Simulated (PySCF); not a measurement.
**Quadrupole couplings in `CC#[N]->[In]([CH3])([CH3])[CH3]`, C5H12InN**

Geometry:
```tsv
atom	x (Å)	y (Å)	z (Å)
In1	0.021	0.040	-1.309
N2	-0.015	-0.019	1.177
C3	-0.037	-0.063	2.330
C4	-0.069	-0.117	3.777
H5	0.747	0.492	4.193
H6	0.052	-1.156	4.116
H7	-1.029	0.271	4.145
C8	2.198	0.072	-1.464
H9	2.507	0.174	-2.517
H10	2.639	-0.857	-1.073
H11	2.621	0.923	-0.908
C12	-1.091	1.911	-1.476
H13	-1.149	2.230	-2.528
H14	-0.599	2.716	-0.908
H15	-2.120	1.796	-1.102
C16	-1.042	-1.850	-1.554
H17	-2.042	-1.805	-1.096
H18	-0.484	-2.682	-1.097
H19	-1.172	-2.082	-2.623
```

Method: field gradients with picture change at PBE0/pcSseg-1 (x2c-TZVPall-2c with s functions decontracted on In), two-component X2C with spin–orbit coupling (screened-nuclear two-electron part), isolated molecule, Gaussian nuclear model, structure from PBE0-D3(BJ)/def2-SVP; PySCF 2.14.0.

Quadrupole moments (barn): 115In 0.77, 14N 0.02044.

(1) Give Vzz, the asymmetry η and eQq/h.

(2) What do the heavy atoms' gradients become without picture change?

Answers

(1) 
```json
{"nucleus": "115In", "atoms": "In1", "Vzz (au)": "5.850", "η": "0.00", "eQq/h (MHz)": "1058.4"}
{"nucleus": "14N", "atoms": "N2", "Vzz (au)": "-0.727", "η": "0.00", "eQq/h (MHz)": "-3.49"}
```

(2) 
```csv
atoms,with picture change,without
In1,5.850,6.411
```

Vzz in au. Without picture change the untransformed operator acts on decoupled orbitals, whose amplitude near the nucleus is too large.

The PySCF run behind this (19 atoms in its input) took 4.9 min on one thread of Arm Neoverse V2, with a peak memory of 1.7 GiB. The host was shared with other jobs.
